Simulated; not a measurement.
All-electron atom: Th2+ in [Hg] 5f1 6p(up 3, down 3) 6d1.

Method: non-relativistic Kohn-Sham, PBE, spin-polarised, spherical densities, point nucleus; open shells are filled with parallel spins first (spin-orbit coupling, left out, can overturn this in heavy ions); relativity is left out, which matters for an element this heavy; computed with a radial shooting solver on a logarithmic mesh with Libxc functionals.

Energy parts (eV):
part                       energy
total                  -662956.14
kinetic                 662819.81
electron-nucleus      -1571831.12
Hartree                 257473.01
exchange-correlation    -11417.84

Orbitals (lengths in bohr, moments of r in powers of bohr):
orbital  occ.  eigenvalue (eV)   <1/r>
1s down     1        -95970.34   89.44
1s up       1        -95970.34   89.44
2s up       1        -16568.28   21.19
2s down     1        -16568.26   21.19
2p up       3        -16016.20   21.23
2p down     3        -16016.18   21.23
3s up       1        -4146.131   8.322
3s down     1        -4146.015   8.322
3p up       3        -3877.647   8.285
3p down     3        -3877.542   8.285
3d up       5        -3376.204   8.233
3d down     5        -3376.121   8.233
4s up       1        -1036.556   3.747
4s down     1        -1036.505   3.747
4p up       3        -913.8526   3.669
4p down     3        -913.7976   3.669
4d up       5        -685.5241   3.514
4d down     5        -685.4562   3.514
4f up       7        -370.4853   3.265
4f down     7        -370.3837   3.265
5s up       1        -232.5073   1.716
5s down     1        -232.0355   1.717
5p up       3        -186.1093   1.625
5p down     3        -185.6020   1.626
5d up       5        -105.7994   1.420
5d down     5        -105.2119   1.422
6s up       1         -45.7930  0.7333
6s down     1         -44.9410  0.7343
6p up       3         -32.9835  0.6496
6p down     3         -32.1075  0.6503
5f up       1         -19.0752  0.9189
5f down     0         -18.3004  0.9221
6d up       1         -14.9850  0.4621
6d down     0         -14.1378  0.4598

The highest occupied level is 6d up at -14.985 eV. The configuration is held as typed, so some empty levels lie below it. The electron density at the nucleus is 5.258e+05 e/bohr^3.

Time and hardware: the run behind this took 0.46 s of wall time on one thread (processor not recorded).
